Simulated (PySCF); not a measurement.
## Th⁶⁸⁺: ionisation energy

Th⁶⁸⁺ [Ar] 3d4 (5D) → Th⁶⁹⁺ [Ar] 3d3 (4F), as a difference of total energies. Computed with PySCF 2.14 in an uncontracted even-tempered set (16 s from 21 bohr⁻², ratio 2.5; 10 p from 28 bohr⁻², ratio 2.5; 7 d from 28 bohr⁻², ratio 2.5; 4 f from 100 bohr⁻², ratio 2.7; 3 g from 150 bohr⁻², ratio 2.7), with the non-relativistic Hamiltonian (point nucleus). Correlated levels: outer shells: [Ne] frozen; virtual orbitals above 40 to 60 times the deepest correlated orbital energy dropped. The calculations carry no spin-orbit coupling.

```tsv
method	ionisation energy (eV)
UHF	8024.7
LDA	8022.2
PBE	8021.1
PBE0	8022.5
r2SCAN	8021.3
M06	8024.5
B3LYP	8022.5
MP2 (outer shells)	8024.3
SCS-MP2 (outer shells)	8023.6
```

Spin-orbit coupling is strong in these open shells (close to jj coupling). The scalar numbers leave it out and a first-order estimate fails, so it can dominate the gap to the real levels.

The gap to the reference is mostly relativistic.

For comparison: 8180 ± 50 eV (theoretical estimate listed by NIST; NIST Atomic Spectra Database, ionization energies).
